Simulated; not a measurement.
Species: Bh I. Configuration: [Rn] 5f14 6d5 7s2. Method: Dirac Kohn-Sham, PBE, spin-unpolarised, spherical densities, point nucleus; open shells are shared between the two j in proportion to 2j + 1; computed with a radial shooting solver on a logarithmic mesh with Libxc functionals.

Unscreened Slater integrals over Kohn-Sham orbitals (hartree). Large and small components are both included.

integral,value
"F0(6d5/2,6d5/2)",0.39492
"F2(6d5/2,6d5/2)",0.20093
"F4(6d5/2,6d5/2)",0.13109
"F0(6d5/2,6d3/2)",0.41318
"F2(6d5/2,6d3/2)",0.21046
"G2(6d5/2,6d3/2)",0.20937
"G4(6d5/2,6d3/2)",0.13710
"F0(6d5/2,7s1/2)",0.34316
"G2(6d5/2,7s1/2)",0.13880
"F0(6d5/2,5f7/2)",0.51207
"F2(6d5/2,5f7/2)",0.13632
"F4(6d5/2,5f7/2)",0.065572
"G1(6d5/2,5f7/2)",0.051162
"G3(6d5/2,5f7/2)",0.042937
"G5(6d5/2,5f7/2)",0.033707
"F0(6d3/2,6d3/2)",0.43414
"F2(6d3/2,6d3/2)",0.22348
"F0(6d3/2,7s1/2)",0.35381
"G2(6d3/2,7s1/2)",0.12739
"F0(6d3/2,5f7/2)",0.55455
"F2(6d3/2,5f7/2)",0.16145
"G3(6d3/2,5f7/2)",0.055587
"G5(6d3/2,5f7/2)",0.043272
"F0(7s1/2,7s1/2)",0.31413
"F0(7s1/2,5f7/2)",0.40333
"G3(7s1/2,5f7/2)",0.016765
"F0(5f7/2,5f7/2)",1.0728
"F2(5f7/2,5f7/2)",0.54092
"F4(5f7/2,5f7/2)",0.35768
"F6(5f7/2,5f7/2)",0.26456

Cost: the run behind this took 0.26 s of wall time on one thread (processor not recorded).
